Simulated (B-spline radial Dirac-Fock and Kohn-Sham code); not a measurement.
# Po⁷³⁺: scattering cross sections and density moments

System: Po⁷³⁺, [Ne] 3s1.

Calculated with a radial B-spline solver, using configuration-average Dirac-Fock orbitals.

| Quantity | Value |
| --- | --- |
| Sum of ⟨r⟩ | 0.6606 bohr |
| Sum of ⟨r²⟩ | 0.06247 bohr² |
| Sum of ⟨1/r⟩ | 410.17 per bohr |
| Langevin diamagnetic susceptibility | -0.0495 × 10⁻⁶ cm³/mol |
| Lamb shielding (α²/3)Σ⟨1/r⟩ | 7281 ppm |

Coherent scattering is the Thomson cross section weighted by f₀², without anomalous dispersion; incoherent scattering is Klein-Nishina weighted by S. The Lamb formula is the non-relativistic shielding expression. Electron correlation is left out. A dash stands where the photon energy is too low for the approximation behind that column; near and below the binding energies the other columns are rough too.

```
hν (keV)  coherent (b)  incoherent (b)  incoherent per electron (b)
       1         80.47               –                            –
       2         80.41               –                            –
       5         79.95               –                            –
  8.0478         79.10               –                            –
      20         72.72               –                            –
      30         65.14               –                            –
     100         24.48           2.519                        0.229
     200         8.862           3.087                        0.281
```
